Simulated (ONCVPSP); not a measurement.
# Scattering properties, ONCV potential for Pu (Z = 94)

- Element: Pu (Z = 94)
- Generator: ONCVPSP 4.0.1
- Type: optimised norm-conserving Vanderbilt (ONCV)
- Functional: PBE
- Relativity: scalar-relativistic
- Frozen core: [Xe] 4f14 5d10 6s2
- Valence charge: 14
- Reference configuration: 5f5.5 6p6 6d0.5 7s2
- Partial waves: 7s: rc 3.25 bohr, ncon 3, nbas 7, qcut 1.9 1/bohr, 2 projectors, debl 3.8 Ha; 6p: rc 2.05 bohr, ncon 4, nbas 7, qcut 4.6 1/bohr, 2 projectors, debl 3.5 Ha; 6d: rc 4.00 bohr, ncon 3, nbas 8, qcut 4.1 1/bohr, 2 projectors, debl 3.4 Ha; 5f: rc 1.65 bohr, ncon 4, nbas 9, qcut 11.3 1/bohr, 2 projectors, debl 3.9 Ha
- Local potential: polynomial inside 1.65 bohr (lpopt 5, dvloc0 0 Ha)
- Core correction: none

The phase is arctan(r·R′/R) of the radial function R(r), unwrapped; energies in Ha, scanned from -2 to 5 Ha. A pole is an energy at which the radial function vanishes at the test radius. The pseudo phase is shifted by a multiple of π to meet the all-electron one at the reference energy, and phase errors are pseudo minus all-electron; the curves can meet again beyond the range given. Levels narrower than the energy grid can be missing from the lists of poles.

```tsv
channel	radius (bohr)	reference energy (Ha)	poles, all-electron	poles, pseudo	unbroken range about the reference energy with phases within 0.05 rad	phase error 1 Ha above the reference energy (rad)
s	3.31	-0.15	-1.84, 0.74, 3.92	0.63, 3.43, 3.97	-1.4 to 0.9	-0.047
p	2.09	-0.87	0.13	0.13	the whole range	-0.000
d	4.05	-0.06	0.08, 1.47, 3.73	0.09, 1.61, 3.75	below 0.2	+0.125
f	1.67	-0.13	0.67	0.67	the whole range	+0.000
```

Note: ghosts flagged at negative energy: s at -38.0 eV; GHOST(+) flagged for s at 94.6 eV, p at 166.1 eV, d at 209.7 eV. A true bound ghost makes a file unfit for plane-wave use.

Phases in the s channel:

```tsv
E (Ha)	all-electron	pseudo
-1.98	1.337	-1.775
-1.62	-1.788	-1.810
-1.26	-1.850	-1.862
-0.90	-1.959	-1.972
-0.54	-2.280	-2.296
-0.18	-3.727	-3.727
0.18	-4.470	-4.480
0.54	-4.654	-4.679
0.90	-4.753	-4.806
1.26	-4.850	-4.998
1.62	-5.028	-5.967
1.98	-5.986	-7.436
2.34	-7.453	-7.661
2.70	-7.679	-7.743
3.06	-7.761	-7.790
3.42	-7.808	-7.840
3.78	-7.843	-10.983
4.14	-7.873	-11.007
4.50	-7.905	-11.031
4.86	-7.947	-11.059
```

The phases are scanned on a grid, which can step over a narrow ghost, so a range of agreement may be shorter than given.

The ONCVPSP run behind this needed 8.1 s (wall time) on one thread (processor not recorded).
